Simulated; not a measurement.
Reactions of `N[SiH](N)S`.

Isolated molecules relaxed with PBE0-D4/def2-TZVP; ΔE leaves out vibrations. CCSD(T)/CBS is the MP2 limit (def2-TZVPP, def2-QZVPP) plus CCSD(T) − MP2 in def2-TZVPP, frozen cores. This one scheme is used for every species. Functionals use def2-TZVPP. One conformer a species, not always the lowest.

```csv
reaction,CCSD(T)/CBS(def2) (kJ/mol)
`N[SiH](N)S` + H₂ → `N[SiH2]N` + H₂S,?
`N[SiH](N)S` → `NN` + `[SiH]S`,469
`N[SiH](N)S` + CH₃OH → `CO[SiH](N)N` + H₂S,-46
`N[SiH](N)S` + H–F → `N[SiH](F)S` + NH₃,-86
`N[SiH](N)S` + H₂O → `N[SiH](O)S` + NH₃,-39
`N[SiH](N)S` + `O[SiH3]` → `N[SiH](N)O[SiH3]` + H₂S,?
`N[SiH](N)S` + H₂ → `N[SiH2]S` + NH₃,52
`N[SiH](N)S` + H₂O → `N[SiH](N)O` + H₂S,?
`N[SiH](N)S` + CH₃NH₂ → `CN[SiH](N)S` + NH₃,-4
```

(1) Fill in the missing values. (Estimate.)

Largest T1 diagnostic: 0.016, for `[SiH]S`.

## Answers

(1) The calculation gave: `N[SiH](N)S` + H₂ → `N[SiH2]N` + H₂S: +54.6 kJ/mol; `N[SiH](N)S` + `O[SiH3]` → `N[SiH](N)O[SiH3]` + H₂S: -66.5 kJ/mol; `N[SiH](N)S` + H₂O → `N[SiH](N)O` + H₂S: -43.3 kJ/mol.

Wall times of runs on species here: PBE0-D4/def2-TZVP vibrational analysis (16 runs), 0.15 s to 3.1 min each. They ran on 2 threads of various AMD EPYC and Arm Neoverse processors (where recorded). Some shared hosts; development build.
